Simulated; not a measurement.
Reactions of `[F][Ge][F]`.

Gas-phase electronic energies from the program, PBE0-D4/def2-TZVP geometries. CBS: MP2 limit from def2 TZ/QZ plus the TZ coupled-cluster correction, frozen cores. This one scheme is used for every species. DFT in def2-TZVPP. B3LYP here is the variant with VWN-RPA as its local correlation; programs differ in this. def2 core potentials past Kr. For Ge, Sn, V outer-core shells are correlated without core-valence functions, which leaves a few kJ/mol of doubt a bond. Scalar relativity is left out up to krypton. Each species was taken in one conformer, which may not be the lowest.

```tsv
reaction	CCSD/CBS(def2) (kJ/mol)	ωB97X-V (kJ/mol)	B3LYP-D4 (kJ/mol)	MP2/CBS(def2) (kJ/mol)
`[F][Ge][F]` + `FBO[SiH3]` → `[F][Ge][O][SiH3]` + `FBF`	1	5	3	-1
`[F][Ge][F]` + `CC(C)[O][Ge][Cl]` → `CC(C)[O][Ge][F]` + `[F][Ge][Cl]`	2	1	3	5
`[F][Ge][F]` + `CO[SiH2][SnH3]` → `C[O][Ge][F]` + `F[SiH2][SnH3]`	-17	-13	-14	-17
`[F][Ge][F]` + `[SiH3]N[SiH3]` → `[F][Ge][N]([SiH3])[SiH3]` + H–F	36	49	44	26
`[F][Ge][F]` + `CCCC(C)C` → `C[CH2][Ge][F]` + `CC(C)CF`	187	188	186	200
`[F][Ge][F]` + silanol → `[F][Ge][O][SiH3]` + H–F	9	18	14	5
`[F][Ge][F]` + tert-butanol → `CC(C)(C)[O][Ge][F]` + H–F	22	29	22	13
`[F][Ge][F]` + CH₃OH → `C[O][Ge][F]` + H–F	19	27	23	13
`[F][Ge][F]` + `CS[CH2][SnH3]` → `C[S][Ge][F]` + `F[CH2][SnH3]`	99	95	82	111
`[F][Ge][F]` + `[O]=[V]([OH])([OH])[OH]` → `[OH][Ge][F]` + `[O]=[V]([OH])([OH])[F]`	-4	-10	-8	-4
```

Problem. Give the CCSD(T)/CBS values in the same order. (Estimate.)

Solution. The program gave: 0, 3, -17, 31, 189, 7, 17, 17, 98, -3 kJ/mol.

Largest T1 diagnostic: 0.032, for `[O]=[V]([OH])([OH])[OH]`, so its coupled-cluster energy is less sure.

Wall times of runs on species here (2 to 20 atoms): PBE0-D4/def2-TZVPP single point (26 runs), 0.15 to 12 s each on 2 to 8 threads, plus one NVIDIA H100 GPU for 4 of the runs; PBE0-D4/def2-TZVP vibrational analysis (20 runs), 1.2 s to 3.3 min each on 2 to 8 threads, plus one NVIDIA H100 GPU for one of the runs. They ran on various AMD EPYC, Arm Neoverse and Intel Xeon processors (where recorded). Some hosts and some GPUs were shared, so the times are rough. The program was a development build.
